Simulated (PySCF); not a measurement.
## MBe for M along the halogens

CCSD(T) with double-zeta basis sets in PySCF, for the lowest determinant that a PBE0 search found; no spin–orbit coupling. De refers to high-spin ground-configuration atoms.

```
 M               basis  reference, frozen orbitals  state (unpaired electrons)  Re (Å)  ωe (cm⁻¹)  De (eV)
 F         aug-cc-pVDZ                      UHF, 1               doublet (σ ↑)   1.409       1181     5.40
Cl            def2-SVP                      UHF, 5               doublet (σ ↑)   1.848        811     3.28
Br            def2-SVP                      UHF, 9               doublet (σ ↑)   2.005        684     2.77
 I            def2-SVP                      UHF, 4               doublet (σ ↑)   2.228        589     2.04
At  cc-pVDZ/cc-pVDZ-PP                      UHF, 4               doublet (σ ↑)   2.288        579     2.01
```

The shortest bond is that of BeF (1.409 Å), the longest that of BeAt (2.288 Å).

The rows differ in basis set, which adds steps of its own.

Down a group the atoms grow and get heavier, so bonds lengthen and wavenumbers fall; this series shows no clear exception.

Correlated steps freeze the inner cores (1 to 9 orbitals); shallow outer-core shells are correlated. Correlated levels converge slowly with the basis: in double zeta they bind strong bonds too weakly, by up to about 1 eV, and carry superposition errors of some tenths. Spin–orbit coupling is left out, which matters for elements this heavy, above all for dissociation energies. States were picked by a PBE0 search and need not be the measured ground states.
